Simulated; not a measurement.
Pu4+, configuration [Xe] 4f14 5d10 5f4 6s1.75 6p6 7s0.25 (fractional occupations, a model configuration).

All-electron calculation, scalar-relativistic Kohn-Sham, RPBE, spin-unpolarised, spherical densities, finite nucleus; Fermi nuclear charge, rms radius 5.8948 fm. Program: a radial shooting solver on a logarithmic mesh with Libxc functionals.

Energy parts (Ry):
total: -59093.2384
kinetic: 70032.8356
electron-nucleus: -149786.1750
Hartree: 21639.6004
exchange-correlation: -979.4994

Orbitals (lengths in bohr, moments of r in powers of bohr; <r^-3> diverges for s and p1/2):
[
 {"orbital": "1s", "occ.": "2", "eigenvalue (Ry)": "-8983.273", "<r^-3>": "-"},
 {"orbital": "2s", "occ.": "2", "eigenvalue (Ry)": "-1696.446", "<r^-3>": "-"},
 {"orbital": "2p", "occ.": "6", "eigenvalue (Ry)": "-1400.219", "<r^-3>": "52060"},
 {"orbital": "3s", "occ.": "2", "eigenvalue (Ry)": "-433.8140", "<r^-3>": "-"},
 {"orbital": "3p", "occ.": "6", "eigenvalue (Ry)": "-351.9635", "<r^-3>": "12740"},
 {"orbital": "3d", "occ.": "10", "eigenvalue (Ry)": "-283.0500", "<r^-3>": "1388"},
 {"orbital": "4s", "occ.": "2", "eigenvalue (Ry)": "-114.3705", "<r^-3>": "-"},
 {"orbital": "4p", "occ.": "6", "eigenvalue (Ry)": "-87.63815", "<r^-3>": "3387"},
 {"orbital": "4d", "occ.": "10", "eigenvalue (Ry)": "-61.46401", "<r^-3>": "338.0"},
 {"orbital": "4f", "occ.": "14", "eigenvalue (Ry)": "-34.02294", "<r^-3>": "76.26"},
 {"orbital": "5s", "occ.": "2", "eigenvalue (Ry)": "-28.12827", "<r^-3>": "-"},
 {"orbital": "5p", "occ.": "6", "eigenvalue (Ry)": "-19.76025", "<r^-3>": "823.3"},
 {"orbital": "5d", "occ.": "10", "eigenvalue (Ry)": "-11.12100", "<r^-3>": "68.00"},
 {"orbital": "5f", "occ.": "4", "eigenvalue (Ry)": "-3.26759", "<r^-3>": "7.879"},
 {"orbital": "6s", "occ.": "1.75", "eigenvalue (Ry)": "-6.67025", "<r^-3>": "-"},
 {"orbital": "6p", "occ.": "6", "eigenvalue (Ry)": "-4.54840", "<r^-3>": "148.7"},
 {"orbital": "7s", "occ.": "0.25", "eigenvalue (Ry)": "-2.35368", "<r^-3>": "-"}
]

The highest occupied level is 7s at -32.023 eV. Summed over all electrons, <r^2> = 48.48 bohr^2, which gives a Langevin (diamagnetic) susceptibility term of -38.4 x 10^-6 cm^3/mol. The density falls to 0.001 e/bohr^3 at r = 3.55 bohr. The electron density at the nucleus is 8.032e+06 e/bohr^3 (large components only).

The calculation behind this took 0.2 s on one thread (processor not recorded).
